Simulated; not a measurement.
The numbers below are computed, except where a source is named.
Species: Lr+. Configuration: [Rn] 5f14 7s2. Code: a radial shooting solver on a logarithmic mesh with Libxc functionals. Model: scalar-relativistic Kohn-Sham, PBE, spin-polarised, spherical densities, finite nucleus; Fermi nuclear charge, rms radius 5.95 fm (estimated from 0.836 A^(1/3) + 0.57 fm); hard spherical wall at 20 bohr.

Normalised radial functions P(r) = r R(r), r in bohr:

```
   r/bohr * 6p (the largest magnitude, 0.903, reaches the edge; | marks zero)
 0.002761                             |*
 0.003802                             |*
 0.005194                             |*
 0.007153                             | *
 0.009772                             |  *
  0.01346                             |   *
  0.01838                             |    *
  0.02532                             |    *
  0.03459                             |   *
  0.04763                             |*
  0.06507                         *   |
  0.08961                      *      |
   0.1224                         *   |
   0.1686                             |    *
   0.2303                             |         *
   0.3172                             | *
   0.4333                *            |
   0.5967                  *          |
   0.8152                             |        *
    1.123                             |                          *
    1.534                             |                          *
    2.112                             |               *
    2.886                             |     *
    3.974                             |*
    5.429                             *
    7.476                             *
    10.21                             *
```

6p: eigenvalue -37.779 eV, 4 radial nodes at r = 0.0510, 0.145, 0.327, 0.721 bohr, <r> = 1.50 bohr, 90 % of the charge inside 2.18 bohr.

Timing: the calculation behind this took 0.41 s of wall time on one thread (processor not recorded).
